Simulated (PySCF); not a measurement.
Isomers of C5H15PSi, mass 134.068 u with the commonest isotopes. Computed with PBE0/pcSseg-1 in PySCF (dipole) on a GFN2-xTB geometry, gas phase. One conformer each, none proved a minimum here; rigid rotors.

**Question.** Order these by out-of-plane moment Σ m c² = (Ia + Ib − Ic)/2, smallest first.
A. `[CH3:1][C:2]([CH3:3])([CH3:4])[CH2:5][SiH2:6][PH2:7]` with C2–C5–Si6–P7 178°, C5–Si6–P7–H 77° and 170°
B. `[CH3:1][CH:2]([CH3:3])[P:4]([CH3:5])[CH2:6][SiH3:7]` with C1–C2–P4–C5 -63°, C2–P4–C6–Si7 176°
C. `[CH3:1][SiH2:2][P:3]([CH3:4])[CH:5]([CH3:6])[CH3:7]` with C1–Si2–P3–C4 61°, Si2–P3–C5–C6 -170°
D. `CP(C)[Si](C)(C)C`

**Answer.** B (26.45 u·Å²), C (28.91 u·Å²), A (60.86 u·Å²), D (101.13 u·Å²).

**Question.** Order these by radius of gyration √(Σ m r²/M), smallest first.
A. `CP(C)[Si](C)(C)C`
B. `[CH3:1][SiH2:2][P:3]([CH3:4])[CH:5]([CH3:6])[CH3:7]` with C1–Si2–P3–C4 61°, Si2–P3–C5–C6 -170°
C. `[CH3:1][CH:2]([CH3:3])[P:4]([CH3:5])[CH2:6][SiH3:7]` with C1–C2–P4–C5 -63°, C2–P4–C6–Si7 176°
D. `[CH3:1][C:2]([CH3:3])([CH3:4])[CH2:5][SiH2:6][PH2:7]` with C2–C5–Si6–P7 178°, C5–Si6–P7–H 77° and 170°
E. `[CH3:1][CH2:2][CH2:3][P:4]([CH3:5])[CH2:6][SiH3:7]` with C1–C2–C3–P4 174°, C2–C3–P4–C5 76°, C3–P4–C6–Si7 -176°

**Answer.** A (2.031 Å), B (2.155 Å), C (2.252 Å), D (2.383 Å), E (2.487 Å).

**Question.** Order these by rotational constant C, largest first.
A. `[CH3:1][CH2:2][CH2:3][P:4]([CH3:5])[CH2:6][SiH3:7]` with C1–C2–C3–P4 174°, C2–C3–P4–C5 76°, C3–P4–C6–Si7 -176°
B. `[CH3:1][C:2]([CH3:3])([CH3:4])[CH2:5][SiH2:6][PH2:7]` with C2–C5–Si6–P7 178°, C5–Si6–P7–H 77° and 170°
C. `CP(C)[Si](C)(C)C`
D. `[CH3:1][CH:2]([CH3:3])[P:4]([CH3:5])[CH2:6][SiH3:7]` with C1–C2–P4–C5 -63°, C2–P4–C6–Si7 176°
E. `[CH3:1][SiH2:2][P:3]([CH3:4])[CH:5]([CH3:6])[CH3:7]` with C1–Si2–P3–C4 61°, Si2–P3–C5–C6 -170°

**Answer.** C (1118 MHz), E (851.2 MHz), D (773.5 MHz), B (721.8 MHz), A (631.3 MHz).

| SMILES | point group | Ia (u·Å²) | Ib (u·Å²) | Ic (u·Å²) | κ | μa (D) | μb (D) | μc (D) |
| --- | --- | --- | --- | --- | --- | --- | --- | --- |
| CC(C)(C)C[SiH2]P | – | 146.05 | 675.85 | 700.18 | -0.98 | 1.15 | 0.31 | 0.70 |
| C[SiH2]P(C)C(C)C | C1 | 179.48 | 472.06 | 593.73 | -0.78 | 0.07 | 0.46 | 1.08 |
| CC(C)P(C)C[SiH3] | C1 | 160.18 | 546.12 | 653.38 | -0.87 | 0.69 | 0.02 | 1.30 |
| CP(C)[Si](C)(C)C | near Cs | 248.94 | 405.34 | 452.02 | -0.72 | 0.35 | 0.00 | 1.33 |
| CCCP(C)C[SiH3] | C1 | 112.44 | 745.54 | 800.54 | -0.98 | 0.80 | 0.16 | 1.20 |

Cost: 5 timed runs behind this (PBE0/pcSseg-1 NMR shielding; inputs of 22 atoms) needed 24 s to 2 min of wall time each (median 43 s), on one thread of AMD EPYC 9R45 or Arm Neoverse V1 (where recorded). Some hosts were shared, so the times are rough.
